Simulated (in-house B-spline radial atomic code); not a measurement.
A radial electron density 4πr²n(r) was computed for an atom or ion in its tabulated ground configuration with an all-electron radial atomic-structure program (B-spline basis); method: Dirac-Kohn-Sham BLYP, spherical fractional occupations. Columns: r (bohr), 4πr²n(r) (electrons per bohr), bar.

```
0.000194    5.084 #
0.000245    7.154 ##
0.000309     9.91 ##
0.000389    13.53 ###
0.000491    18.35 ####
0.000619    24.59 #####
 0.00078     32.6 #######
0.000984    42.79 #########
 0.00124    55.37 ############
 0.00156    70.45 ###############
 0.00197    88.34 ###################
 0.00249    108.3 #######################
 0.00314    128.9 ############################
 0.00396    148.2 ################################
 0.00499    163.4 ###################################
 0.00629    171.7 #####################################
 0.00793    171.2 #####################################
    0.01    162.9 ###################################
  0.0126    152.3 #################################
  0.0159    148.2 ################################
    0.02    158.5 ##################################
  0.0253    181.8 #######################################
  0.0319    202.2 ############################################
  0.0402    200.9 ###########################################
  0.0507    179.5 #######################################
  0.0639    167.8 ####################################
  0.0806    186.8 ########################################
   0.102    204.4 ############################################
   0.128    177.8 ######################################
   0.162    138.5 ##############################
   0.204      144 ###############################
   0.257      153 #################################
   0.324    111.7 ########################
   0.408    66.25 ##############
   0.515       57 ############
   0.649    53.83 ############
   0.819    39.56 #########
    1.03     25.8 ######
     1.3    15.72 ###
    1.64    8.107 ##
    2.07    3.364 #
    2.61    1.275 
    3.29   0.5076 
    4.15   0.1771 
    5.23  0.03934 
     6.6 0.004299 
    8.32 0.0001981 
    10.5 3.042e-06
```

Q: Which atom or ion is it?
A. Lr+
B. Lr3+
C. No2+
D. Lr2+

A: D. The area under the curve, ∫4πr²n dr = ∫r·4πr²n d(ln r) on this logarithmic grid, is 101 electrons, which only this option has. The configuration is [Rn] 5f14 7s1.

Timing: the calculation behind this took 2.7 s on one thread (processor not recorded).
